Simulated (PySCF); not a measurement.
**How the method moves the HOMO and LUMO of `[CH3][GeH2][NH2]`**

CH₇GeN.
Cartesian coordinates in Å at the PBE0-D3(BJ)/def2-SVP level; atoms count from 1:
```
atom  x, y, z in Å
C1    -1.3132   -0.1791    0.3955
Ge2    0.3837    0.6660   -0.0453
N3     1.7123   -0.5796    0.2376
H4    -2.1395    0.5425    0.3185
H5    -1.2776   -0.5740    1.4207
H6    -1.5186   -1.0121   -0.2933
H7     0.6974    1.8409    0.9029
H8     0.3267    1.2148   -1.4975
H9     1.6554   -1.3918   -0.3722
H10    2.6534   -0.2013    0.1610
```

Basis pcSseg-2 throughout (PySCF), one geometry. Isolated species at its PBE0-D3(BJ)/def2-SVP geometry (one conformer only). The calculation is non-relativistic, for germanium too.

How do the orbital energies, the gap and the dipole change with the method?

```
   method                    kind  HOMO (eV)  LUMO (eV)  gap (eV)  μ (D)  SCF cycles
     BLYP                     GGA      -5.69      -0.37      5.31   0.83          13
     OPBE                     GGA      -5.75      -0.19      5.56   0.82          12
      PBE                     GGA      -5.79      -0.37      5.42   0.83          13
    B97-D                     GGA      -5.80      -0.25      5.55   0.83          12
      LDA                     LDA      -5.90      -0.50      5.40   0.85          13
     BP86                     GGA      -5.90      -0.30      5.60   0.83          13
      KT2                     GGA      -5.91      -0.45      5.46   0.79          12
      KT3                     GGA      -5.91      -0.52      5.39   0.79          12
    B97-2           global hybrid      -6.94       0.42      7.36   0.85          11
    B3LYP           global hybrid      -6.98       0.08      7.06   0.86          11
     PBE0           global hybrid      -7.21       0.39      7.60   0.86          11
 mPW1PW91           global hybrid      -7.24       0.40      7.63   0.86          11
BHandHLYP           global hybrid      -8.55       0.96      9.51   0.90          11
CAM-B3LYP  range-separated hybrid      -8.63       1.12      9.75   0.89          11
  wB97X-D  range-separated hybrid      -9.11       2.12     11.23   0.89          11
  LC-wPBE  range-separated hybrid     -10.01       2.32     12.33   0.91          12
       HF            Hartree–Fock     -10.69       2.66     13.35   0.94          10
```

The HOMO spans 5.01 eV, from BLYP down to HF, and the gap runs from 5.31 eV (BLYP) to 13.35 eV (HF). Over the methods BLYP (0 %), OPBE (0 %), PBE (0 %), B97-D (0 %), LDA (0 %), BP86 (0 %), KT2 (0 %), KT3 (0 %), B97-2 (21 %), B3LYP (20 %), PBE0 (25 %), mPW1PW91 (25 %), BHandHLYP (50 %), HF (100 %), a straight line through the gap against the share of exact exchange rises by 0.80 eV for each 10 % (correlation coefficient 0.999). The dipole ranges from 0.79 D (KT3) to 0.94 D (HF). This basis has no diffuse functions.

Timing: 17 timed runs behind this (inputs of 10 atoms) took 10 to 31 s of wall time each (median 24 s), on one thread of Arm Neoverse V2. For example: HF/pcSseg-2 NMR shielding, 10 s; B97-2/pcSseg-2 NMR shielding, 17 s; LDA/pcSseg-2 NMR shielding, 21 s; wB97X-D/pcSseg-2 NMR shielding, 24 s; BLYP/pcSseg-2 NMR shielding, 24 s; LC-wPBE/pcSseg-2 NMR shielding, 31 s. Each time covers all that its run computed. The hosts were shared with other jobs, which can slow a run.
